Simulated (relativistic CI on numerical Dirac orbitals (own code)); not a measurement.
## Es⁶⁰⁺: computed level list

Method of calculation: Dirac-Coulomb-Breit CI, KLI orbitals optimised for each configuration, model QED, unscaled Slater integrals (own radial code, finite nucleus).

Configurations in the expansion (outside the closed core [Ar] 3d10): 4s2 4p6 4d3, 4s2 4p6 4d2 4f, 4s2 4p5 4d4, 4s2 4p5 4d3 4f, 4s 4p6 4d4, 4s 4p6 4d3 4f, 4s2 4p6 4d 4f 5s, 4s2 4p6 4d2 5s, 4s2 4p6 4d2 5p, 4s2 4p5 4d3 5s, 4p6 4d4 4f, 4s2 4p6 4d2 5f, 4s 4p6 4d2 4f 5s, 4s2 4p6 4d 5s 5p, 4s2 4p6 4d2 6s, 4s2 4p6 4d2 6p, 4s2 4p6 4d2 6f, 4s2 4p6 4d2 7p, 4s2 4p6 4d 4f2, 4s2 4p6 4f3, 4s2 4p5 4d 4f3, 4s 4p6 4d 4f3, 4s2 4p6 4f2 5s, 4p6 4d5, 4p5 4d6, 4p5 4d5 4f, 4s2 4p6 4d 5s2, 4s2 4p6 4f 5s2, 4s2 4p5 4d 4f 5s2, 4s 4p6 4d 4f 5s2. Double excitations out of closed p, d and f shells are left out; levels of such configurations are missing from the list, as are those of other unlisted configurations, and high levels can miss mixing partners. These lack a partner that the ground configuration has and come out too high: 4s2 4p6 4d2 5p, 4s2 4p5 4d3 5s, 4s2 4p6 4d2 5f, 4s2 4p6 4d2 6s, 4s2 4p6 4d2 6p.

The lowest level is 4s2 4p6 4d3 2D_3/2, with 42 % of that term; Hund's rules for 4s2 4p6 4d3 give 4F with J = 3/2, of which the calculation keeps J, while another term leads.

| No. | Configuration | Term | J | E (eV) | % | Landé g |
| --- | --- | --- | --- | --- | --- | --- |
| 1 | 4s2 4p6 4d3 | 2D | 3/2 | 0.000 | 42 | 0.754 |
| 2 | 4s2 4p6 4d3 | 4F | 5/2 | 80.155 | 78 | 1.059 |
| 3 | 4s2 4p6 4d3 | 4P | 3/2 | 83.484 | 38 | 1.152 |
| 4 | 4s2 4p6 4d3 | 2H | 9/2 | 86.465 | 50 | 1.022 |
| 5 | 4s2 4p6 4d3 | 2G | 7/2 | 86.838 | 50 | 1.029 |
| 6 | 4s2 4p6 4d3 | 4P | 1/2 | 87.012 | 55 | 1.774 |
| 7 | 4s2 4p6 4d3 | 2D | 5/2 | 101.873 | 51 | 1.201 |
| 8 | 4s2 4p6 4d3 | 4F | 7/2 | 165.734 | 72 | 1.139 |
| 9 | 4s2 4p6 4d3 | 4F | 9/2 | 169.055 | 47 | 1.127 |
| 10 | 4s2 4p6 4d3 | 4P | 3/2 | 171.772 | 40 | 1.094 |
| 11 | 4s2 4p6 4d3 | 4P | 5/2 | 173.671 | 48 | 1.334 |
| 12 | 4s2 4p6 4d3 | 2P | 1/2 | 173.754 | 55 | 1.545 |
| 13 | 4s2 4p6 4d3 | 2H | 11/2 | 174.794 | 99 | 1.081 |
| 14 | 4s2 4p6 4d3 | 2F | 7/2 | 179.991 | 73 | 1.074 |
| 15 | 4s2 4p6 4d3 | 2F | 5/2 | 180.239 | 45 | 1.070 |
| 16 | 4s2 4p6 4d3 | 2D | 3/2 | 193.188 | 85 | 0.845 |
| 17 | 4s2 4p6 4d3 | 2G | 9/2 | 254.759 | 46 | 1.175 |
| 18 | 4p5 4d4(3P) | 4P° | 3/2 | 261.688 | 20 | 1.391 |
| 19 | 4s2 4p6 4d3 | 2P | 3/2 | 262.863 | 46 | 1.171 |
| 20 | 4s2 4p6 4d3 | 2D | 5/2 | 269.204 | 57 | 1.176 |
| 21 | 4p5 4d4(3P) | 4D° | 5/2 | 336.770 | 28 | 1.461 |
| 22 | 4p5 4d4(5D) | 4P° | 1/2 | 342.462 | 27 | 1.700 |
| 23 | 4p5 4d4(1D) | 2F° | 7/2 | 343.378 | 24 | 1.217 |
| 24 | 4p5 4d4(3P) | 2D° | 3/2 | 343.419 | 26 | 1.292 |
| 25 | 4p5 4d4(3F) | 4F° | 9/2 | 343.700 | 27 | 1.181 |
| 26 | 4p5 4d4(1G) | 2H° | 11/2 | 347.087 | 30 | 1.136 |
| 27 | 4p5 4d4(1G) | 2G° | 7/2 | 348.577 | 21 | 1.096 |
| 28 | 4p5 4d4(1G) | 2F° | 5/2 | 351.719 | 23 | 1.037 |
| 29 | 4p5 4d4(3F) | 4D° | 3/2 | 354.923 | 21 | 1.379 |
| 30 | 4p5 4d4(3F) | 4D° | 5/2 | 356.655 | 23 | 1.209 |
| 31 | 4p5 4d4(3F) | 2G° | 9/2 | 358.854 | 32 | 1.113 |
| 32 | 4p5 4d4(3D) | 2F° | 7/2 | 360.895 | 25 | 1.132 |
| 33 | 4p5 4d4(1G) | 2F° | 5/2 | 361.785 | 27 | 0.883 |
| 34 | 4p5 4d4(1F) | 2D° | 3/2 | 367.474 | 27 | 0.821 |
| 35 | 4p5 4d4(5D) | 4D° | 1/2 | 368.199 | 26 | 0.745 |
| 36 | 4d2(3F) 4f | 4H° | 7/2 | 382.411 | 45 | 0.817 |
| 37 | 4d2(3F) 4f | 4I° | 9/2 | 383.535 | 57 | 0.815 |
| 38 | 4d2(1D) 4f | 2P° | 1/2 | 400.520 | 31 | 0.735 |
| 39 | 4d2(1S) 4f | 2F° | 5/2 | 403.244 | 40 | 0.855 |
| 40 | 4d2(1D) 4f | 2F° | 7/2 | 412.388 | 18 | 1.108 |
| 41 | 4d2(3F) 4f | 4F° | 5/2 | 414.806 | 17 | 1.174 |
| 42 | 4d2(3F) 4f | 4P° | 3/2 | 415.401 | 17 | 1.489 |
| 43 | 4d2(3F) 4f | 4I° | 11/2 | 416.655 | 24 | 1.030 |
| 44 | 4d2(3F) 4f | 4H° | 9/2 | 416.872 | 24 | 1.060 |
| 45 | 4p5 4d4(5D) | 6D° | 7/2 | 419.525 | 25 | 1.369 |

Energies count from the lowest computed level; ° marks odd parity. Percentages are summed over parent terms; the parents shown are those of the largest component, closed shells are left out there.

The mean weight of the leading LS term, summed over parents, in these 45 levels is 40 %, and that of the leading jj configuration (from the same eigenvectors) 92 %, so jj coupling describes them better and the LS labels are nominal.

At this charge energies of transitions that change n are usually good to better than 1 %, and those within a shell (Δn = 0) to a few per cent.

LS names give the leading component of a level, which can be under half, so a name can repeat, a term be missing and a line seem to break the LS rules.

Timing: the calculation behind this took 16 s on one thread of Arm Neoverse V1. The host was shared with other jobs, which can slow a run.
